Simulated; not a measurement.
The same hydrogenolysis along the group F, Cl, Br.

Calculated with an electronic-structure code (gas phase, PBE0-D4/def2-TZVP geometries, no zero-point term in ΔE). CCSD(T)/CBS is the MP2 limit (def2-TZVPP, def2-QZVPP) plus CCSD(T) − MP2 in def2-TZVPP, frozen cores. This one scheme is used for every species. Functionals use def2-TZVPP. For Br outer-core shells are correlated without core-valence functions, which leaves a few kJ/mol of doubt a bond. Scalar relativity is left out up to krypton. Close contacts that the SMILES don't draw, and that count in the energies: Cl···B 2.13 Å in `BC(C)Cl`; Br···B 2.28 Å in `BC(C)Br`.

```
                     reaction  CCSD/CBS(def2) (eV)  r2SCAN-D4 (eV)  CCSD(T)/CBS(def2) (eV)
  `BC(C)F` + H₂ → `CCF` + BH₃                -0.27           -0.14                   -0.22
`BC(C)Cl` + H₂ → `CCCl` + BH₃                -0.11            0.13                    0.00
`BC(C)Br` + H₂ → `CCBr` + BH₃                 0.02            0.23                    0.12
```

Largest T1 diagnostic: 0.011, for `BC(C)Cl`.

Wall-clock times of runs on species here: PBE0-D4/def2-TZVP vibrational analysis (7 runs), 0.15 s to 4.3 min each. They ran on 2 threads of various Arm Neoverse processors (where recorded). Some shared hosts; development build.
